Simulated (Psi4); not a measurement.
Input for Psi4:
```
memory 2 GB

molecule mol {
0 1
  F    -0.000000   -0.000000   -0.093252
  H     0.000000    0.000000    0.839265
}

set basis sto-3g
set reference rhf

energy('scs-mp2')
print_variables()
```

Question: What does this run give for the number of basis functions, total energy, MP2 correlation energy, nuclear repulsion energy?

Answer: 
```json
{
 "number_of_basis_functions": "6",
 "total_energy": "-98.5938 Eh",
 "MP2 correlation energy": "-0.0180 Eh",
 "nuclear_repulsion_energy": "5.1072 Eh"
}
```
